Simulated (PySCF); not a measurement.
Isomers of C4H3F3OSi, one GFN2-xTB conformer each. Single-point energies are computed at PBE0/pcSseg-1 (PySCF, gas phase, no added dispersion term), electronic only.

| SMILES | GFN2-xTB relative energy (kJ/mol) |
| --- | --- |
| O=C1C=C[Si@H]1C(F)(F)F | 0.0 |
| C#C[SiH2]C(=O)C(F)(F)F | 34.3 |

Conformers: `[CH:1]#[C:2][SiH2:3][C:4](=[O:5])[C:6]([F:7])([F:8])[F:9]` with C2–Si3–C4–O5 -121°.

Problem. What does PBE0/pcSseg-1 give for the same structures?

Solution. 
| SMILES | PBE0/pcSseg-1 E (Eh) | PBE0/pcSseg-1 (kJ/mol) | GFN2-xTB (kJ/mol) | point group |
| --- | --- | --- | --- | --- |
| O=C1C=C[Si@H]1C(F)(F)F | -817.70639 | 0.0 | 0.0 | C1 |
| C#C[SiH2]C(=O)C(F)(F)F | -817.67175 | 90.9 | 34.3 | C1 |

Both levels put the same isomer lowest. As drawn, the lower has a four-membered ring and a C=C bond outside aromatic rings, which the higher lacks; the higher has a C≡C bond, which the lower lacks.

Problem. Which frontier levels, dipoles and rotational constants go with these structures?

Solution. 
```tsv
SMILES	HOMO (eV, PBE0/pcSseg-1)	LUMO (eV)	dipole (D)	A, B, C (MHz)
O=C1C=C[Si@H]1C(F)(F)F	-7.33	-2.27	3.47	2438, 956.1, 850.9
C#C[SiH2]C(=O)C(F)(F)F	-7.85	-2.32	2.69	1996, 1057, 874.4
```

Of two timed runs behind this (PBE0/pcSseg-1 NMR shielding; inputs of 12 atoms), the shorter needed 53 s of wall time and the longer 95 s, on one thread of Arm Neoverse N1 or Intel Xeon at 2.5 GHz. The hosts were shared with other jobs.
